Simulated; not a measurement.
A set of 12 reactions (ligand exchange), with CCSD(T)/CBS values in kJ/mol:

```tsv
reaction	ΔE
`OCC[SiH2]Cl` + `C[SiH](N)Cl` → `C[SiH](Cl)N[SiH2]Cl` + `CCO`	-70.7
`[F][Hf]([F])([F])[SH]` + H₂S → `[F][Hf]([F])([SH])[SH]` + H–F	79.9
`C[O][Al]([CH3])[F]` + HBr → `C[O][Al]([F])[Br]` + CH₄	-156.4
`CB(Cl)OC(C)=O` + H–F → `CB(F)OC(C)=O` + HCl	-56.2
`[CH3][SbH][SH]` + NH₃ → `[NH2][SbH][SH]` + CH₄	-13.0
`[SiH3][SiH2][O][SnH3]` + `C=C(N)S` → `C=C(N)S[SiH3]` + `[SiH3][O][SnH3]`	-65.2
`[AlH2][NH][AlH2]` + `N[SiH2]S` → `N[SiH2][S][AlH2]` + `[NH2][AlH2]`	-33.1
`C=[C](C)[AlH][CH3]` + HCl → `[CH3][AlH][Cl]` + `C=CC`	-171.6
`F[SiH](F)F` + H₂S → `F[SiH](F)S` + H–F	96.2
`C#[C][ZnH]` + H–F → `[F][ZnH]` + `C#C`	-38.3
`C#C[O][Zn][CH3]` + H–F → `[CH3][Zn][F]` + `C#CO`	-0.9
`S[SiH2][SiH2]CCl` + H–F → `F[SiH2][SiH2]S` + `CCl`	-128.0
```

Calculated with an electronic-structure code (gas phase, PBE0-D4/def2-TZVP geometries, no zero-point term in ΔE). CCSD(T)/CBS adds triple-zeta CCSD(T) − MP2 to the extrapolated MP2 energy (def2 sets, frozen cores). This one scheme is used for every species. Functionals use def2-TZVPP. B3LYP here is the variant with VWN-RPA as its local correlation; programs differ in this. Elements past krypton have def2 core potentials. For Br, Hf, Sb, Sn outer-core shells are correlated without core-valence functions, which leaves a few kJ/mol of doubt a bond. Scalar relativity is left out up to krypton. Each species was taken in one conformer, which may not be the lowest.

(1) Give the mean, mean absolute and largest difference (level minus CCSD(T)/CBS, kJ/mol) for: PBE-D4, r2SCAN-D4, PBE0-D4, B3LYP-D4, ωB97M-V, r2SCAN, PBE0, B3LYP, MP2/def2-TZVPP, SCS-MP2/def2-TZVPP, CCSD(T)/def2-TZVPP, SCS-MP2/def2-QZVPP, HF/CBS(def2), CCSD/CBS(def2). (An estimate is asked.)

The largest T1 diagnostic in the set is 0.018, for `[F][ZnH]` (customary mark 0.02).

CCSD(T)/CBS is a level of theory with its own doubt, and the functionals carry their triple-zeta basis error, so these figures describe this set and don't rank the functionals.

## Answers

(1) The calculation gave: 
| level | mean | mean absolute | largest |
| --- | --- | --- | --- |
| PBE-D4 | 1.9 | 6.8 | -14.1 |
| r2SCAN-D4 | -1.1 | 4.0 | 9.4 |
| PBE0-D4 | 1.0 | 4.1 | -10.4 |
| B3LYP-D4 | -0.7 | 4.7 | 11.3 |
| ωB97M-V | -0.2 | 3.7 | 10.8 |
| r2SCAN | -1.3 | 4.8 | 10.5 |
| PBE0 | 0.8 | 4.6 | 10.6 |
| B3LYP | -1.0 | 9.3 | 17.9 |
| MP2/def2-TZVPP | 0.9 | 3.9 | 13.6 |
| SCS-MP2/def2-TZVPP | 0.3 | 4.2 | -7.7 |
| CCSD(T)/def2-TZVPP | 2.3 | 3.2 | 9.5 |
| SCS-MP2/def2-QZVPP | -1.2 | 3.4 | -8.5 |
| HF/CBS(def2) | -6.0 | 15.3 | -35.8 |
| CCSD/CBS(def2) | -0.7 | 2.5 | -4.9 |

Wall times of runs on species here (2 to 14 atoms): PBE-D4/def2-TZVPP single point (40 runs), 0.2 to 4.1 s each on 2 to 4 threads, plus one NVIDIA H100 GPU for 3 of the runs; r2SCAN-D4/def2-TZVPP single point (40 runs), 0.45 to 8.5 s each on 2 to 4 threads, plus one NVIDIA H100 GPU for 3 of the runs; MP2/def2-QZVPP single point (26 runs), 3.2 to 36 s each on 2 to 4 threads, plus one NVIDIA H100 GPU for 3 of the runs; PBE0-D4/def2-TZVP vibrational analysis (33 runs), 1.2 s to 3.6 min each on 2 to 4 threads, plus one NVIDIA H100 GPU for 2 of the runs. They ran on various AMD EPYC, Arm Neoverse and Intel Xeon processors (where recorded). Some hosts and some GPUs were shared, and the program was a development build.
